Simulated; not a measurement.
Q: These are the eigenvalues of the occupied orbitals of an atom or ion with whole-number occupations (hartree). Calculated with a radial shooting solver on a logarithmic mesh with Libxc functionals: scalar-relativistic Kohn-Sham, BLYP, spin-polarised, spherical densities, finite nucleus; Fermi nuclear charge, rms radius of each element as measured or else 0.836 A^(1/3) + 0.57 fm.

orbital  eigenvalue
1s        -3544.757
2s        -660.1758
2p        -564.9783
3s        -176.7224
3p        -149.6851
3d        -123.3636
4s        -57.03337
4p        -48.10833
4d        -38.16922
4f        -27.29123
5s        -25.34581

Which element is it, and in what charge state? The configuration may be excited. Open shells, if any, are filled with parallel spins first.

A: Z = 85, astatine, charge +23: At23+ in [Kr] 4d10 4f14 5s2. The list shows which subshells hold electrons but not how many an open one holds; the 1s level, -3544.8 hartree, gives Z - s = 84.2 by -(Z - s)^2/2, which with screening and relativity narrows Z to a few neighbours, and the depths of the outer levels then fix element, charge and occupations together.

Time and hardware: the calculation behind this took 0.24 s of wall time on one thread (processor not recorded).
